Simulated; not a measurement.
Values are calculated unless marked as measured or tabulated.
Ac I, configuration [Rn] 6d1 7s2. Level of theory: scalar-relativistic Kohn-Sham, PBEsol, spin-unpolarised, spherical densities, point nucleus (a radial shooting solver on a logarithmic mesh with Libxc functionals).

Normalised radial functions P(r) = r R(r), r in bohr:

r,5s,6p,6d
0.001533,0.1711,0.0035,0.0000
0.001814,0.1882,0.0046,0.0000
0.002146,0.2057,0.0060,0.0000
0.002538,0.2231,0.0079,0.0001
0.002979,0.2389,0.0102,0.0001
0.003524,0.2538,0.0132,0.0001
0.004168,0.2657,0.0171,0.0002
0.004931,0.2729,0.0221,0.0004
0.005833,0.2736,0.0285,0.0005
0.0069,0.2653,0.0363,0.0008
0.008097,0.2470,0.0455,0.0013
0.009579,0.2142,0.0571,0.0020
0.01133,0.1654,0.0707,0.0030
0.0134,0.0991,0.0863,0.0046
0.01586,0.0157,0.1031,0.0069
0.01876,-0.0820,0.1203,0.0102
0.02219,-0.1873,0.1358,0.0150
0.02604,-0.2844,0.1467,0.0212
0.0308,-0.3678,0.1505,0.0300
0.03644,-0.4123,0.1424,0.0414
0.0431,-0.3971,0.1181,0.0554
0.05099,-0.3060,0.0748,0.0714
0.06031,-0.1356,0.0129,0.0881
0.07078,0.0838,-0.0582,0.1020
0.08372,0.3305,-0.1335,0.1106
0.09904,0.5246,-0.1906,0.1080
0.1172,0.5862,-0.2074,0.0893
0.1386,0.4557,-0.1659,0.0515
0.1639,0.1323,-0.0632,-0.0036
0.1924,-0.2799,0.0728,-0.0646
0.2276,-0.6704,0.2123,-0.1226
0.2692,-0.8401,0.2910,-0.1554
0.3185,-0.6695,0.2612,-0.1463
0.3767,-0.1737,0.1129,-0.0884
0.4457,0.4884,-0.1120,0.0090
0.523,1.0586,-0.3200,0.1161
0.6186,1.4013,-0.4396,0.2104
0.7318,1.4065,-0.3928,0.2531
0.8657,1.1426,-0.1749,0.2234
1.024,0.7658,0.1521,0.1211
1.211,0.4242,0.4875,-0.0341
1.433,0.1926,0.7359,-0.2100
1.682,0.0743,0.8392,-0.3655
1.989,0.0216,0.8034,-0.4894
2.353,0.0048,0.6594,-0.5575
2.784,0.0008,0.4703,-0.5692
3.293,0.0001,0.2926,-0.5353
3.895,0.0000,0.1584,-0.4699
4.571,0.0000,0.0766,-0.3893
5.407,0.0000,0.0301,-0.2958
6.397,0.0000,0.0096,-0.2049
7.567,0.0000,0.0024,-0.1291
8.951,0.0000,0.0005,-0.0736
10.59,0.0000,0.0001,-0.0373
12.43,0.0000,0.0000,-0.0171
14.7,0.0000,0.0000,-0.0065
17.39,0.0000,0.0000,-0.0021
20.57,0.0000,0.0000,-0.0005

5s: eigenvalue -262.76 eV, 4 radial nodes at r = 0.0163, 0.0668, 0.173, 0.394 bohr, <r> = 0.714 bohr, 90 % of the charge inside 1.01 bohr. 6p: eigenvalue -20.140 eV, 4 radial nodes at r = 0.0622, 0.177, 0.411, 0.951 bohr, <r> = 1.98 bohr, 90 % of the charge inside 2.86 bohr. 6d: eigenvalue -2.270 eV, 3 radial nodes at r = 0.162, 0.440, 1.17 bohr, <r> = 3.54 bohr, 90 % of the charge inside 5.58 bohr.

Cost: the calculation behind this took 0.19 s (wall time) on one thread (processor not recorded).
